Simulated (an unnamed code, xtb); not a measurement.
# Ligand exchange: C2H3BrF2 + AgCl → C2H3ClF2 + AgBr

Species: C2H3BrF2 `FCC(F)Br`, singlet; AgCl, singlet; C2H3ClF2 `FCC(F)Cl`, singlet; AgBr (silver bromide), singlet. The partners trade Br for Cl: C–Br and Ag–Cl bonds give way to C–Cl and Ag–Br.

Shapes, held fixed at every level: PBE0-D4/def2-TZVP. Flexible molecules stand in one conformer, not always the lowest. Programs: unnamed code, xtb 6.7.1. Electronic energies: no zero-point or thermal term.

```tsv
level	kind	ΔE (kJ/mol)	less CCSD(T)/def2-TZVPP	core time (sum over the molecules)
GFN1-xTB	semi-empirical	+3.4	+37.2	–
HF/def2-TZVPP	Hartree–Fock	-43.8	-10.0	–
PBE-D4/def2-TZVPP	GGA	-34.3	-0.5	18 s
PBE0-D4/def2-TZVPP	global hybrid	-37.7	-3.9	20 s
wB97M-V/def2-TZVPP	range-separated hybrid	-36.5	-2.7	73 s
wB97X-V/def2-TZVPP	range-separated hybrid	-36.4	-2.6	52 s
B2PLYP/def2-TZVPP	double hybrid	-35.6	-1.8	37 s
CCSD(T)/def2-TZVPP	coupled cluster or CI	-33.8	0.0	11 min
```

The highest level, CCSD(T)/def2-TZVPP, gives ΔE = -33.8 kJ/mol; the levels span -43.8 to +3.4. They disagree on the sign: 1 of 8 are positive. The column of differences is taken from that level and isn't an error. No measured value is set beside it here. For atoms past krypton def2 sets carry core potentials with scalar relativity. Relativity is left out for Br. Outer-core shells of Ag, Br are correlated, in sets that cover them unevenly. Core time is wall time times threads, on shared x86 and Arm servers, and rough.

Time and hardware: 38 timed runs behind this, on 1 to 4 threads of various AMD EPYC and Intel Xeon processors (where recorded). Among them: CCSD(T)/def2-TZVPP single point in the unnamed code (4 runs, 2 to 8 atoms), 4.5 s to 2.5 min each on 2 to 4 threads. Each time covers all that its run computed. Some hosts were shared with other jobs. The unnamed code was a development build.
